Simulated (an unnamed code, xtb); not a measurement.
**C2H4FNaSi: which of two structures lies lower**

Structure a is `F[Si]1([Na])CC1`, a singlet and structure b is a singlet given by its coordinates. Both are isolated molecules in the gas phase, relaxed with r2SCAN-D4/def2-SVP.

a (Å):

```xyz
9

C    -0.0260   -0.7718    0.3037
C    -1.3057   -1.3086   -0.3468
F    -2.1193   -0.2389    2.1803
Na   -1.0483   -3.8227    3.0303
Si   -1.2586   -1.5174    1.5389
H     0.0861    0.3206    0.3193
H     0.9157   -1.2821    0.0629
H    -2.0002   -0.5552   -0.7418
H    -1.2070   -2.1732   -1.0161
```

b (Å):

```yaml
atoms:
  - { symbol: C, position_ang: [-0.5616, 0.9515, -0.6719] }
  - { symbol: C, position_ang: [-1.6181, 0.1363, -0.5003] }
  - { symbol: F, position_ang: [-3.3786, -1.9001, -0.1246] }
  - { symbol: Na, position_ang: [-4.0004, 0.2024, -0.3628] }
  - { symbol: Si, position_ang: [-1.6895, -1.6582, -0.2604] }
  - { symbol: H, position_ang: [-0.6787, 2.0416, -0.8081] }
  - { symbol: H, position_ang: [0.4981, 0.6311, -0.6948] }
  - { symbol: H, position_ang: [-1.2010, -2.2597, 1.0233] }
  - { symbol: H, position_ang: [-1.3498, -2.5770, -1.3955] }
```

Close contacts (Å): C1–C2 1.35, C2–Na4 2.39, C2–Si5 1.81, F3–Na4 2.21, F3–Si5 1.71, Na4–Si5 2.97, C1–H6 1.10, C1–H7 1.11, Si5–H8 1.50, Si5–H9 1.50.

Energies in hartree; the thermal terms are from r2SCAN-D4/def2-SVP harmonic frequencies (ideal gas, rigid rotor, one conformer each, 298.15 K, 1 atm) and include the zero-point energy:

```
                              a           b
E, CCSD(T)/def2-SVP  −628.624012  −628.630924
    E, MP2/def2-SVP  −628.571514  −628.575583
  E, MP2/def2-TZVPP  −629.269937  −629.266456
  zero-point energy     0.055372     0.049990
       H(298 K) − E     0.063254     0.057933
       G(298 K) − E     0.023228     0.018697
```

Task: Correct the CCSD(T) difference for the basis set by the MP2 change, then work out ΔE, ΔE₀, ΔH and ΔG for a → b in kJ/mol (1 Eh = 2625.50 kJ/mol) and the equilibrium ratio [b]/[a].

Result: 1. Differences b − a: CCSD(T) −0.006912, MP2 in the small set −0.004069, MP2 in the large set +0.003481 Eh.
2. ΔE = −0.006912 + (+0.003481 − (−0.004069)) = +0.000638 Eh = +1.68 kJ/mol.
3. ΔE₀ = ΔE + ΔZPE = +0.000638 + (−0.005382) Eh = −12.46 kJ/mol.
4. ΔH = ΔE + (−0.005321) Eh = −12.30 kJ/mol.
5. ΔG = ΔE + (−0.004531) Eh = −10.22 kJ/mol, so ΔS = (ΔH − ΔG)/T = −7.0 J/(mol K).
6. kT = 0.9442 mEh, so K = [b]/[a] = exp(−ΔG/kT) = exp(+4.12) ≈ 62.

The sums favour b, but ΔE leans on the basis-set step (CCSD(T) alone has the other sign or is under 1 kcal/mol), so the order isn't settled. An error of 4 kJ/mol in ΔG would change K by a factor of 5. The basis-set step is large, which makes the value less sure. Mirror images and further conformers aren't counted.

Other levels gave ΔE = +0.8 (r2SCAN-D4/def2-SVP); −28.8 (HF/def2-SVP); −10.7 (MP2/def2-SVP); −18.1 (CCSD(T)/def2-SVP) kJ/mol. The correlated steps freeze 9 core orbitals; the last core shell of Na is correlated, in a basis made for valence electrons. Programs: unnamed code.

Hardware: 12 timed runs behind this (inputs of 9 atoms), on 2 threads of Intel Xeon at 2.7 GHz. The unnamed code was a development build.
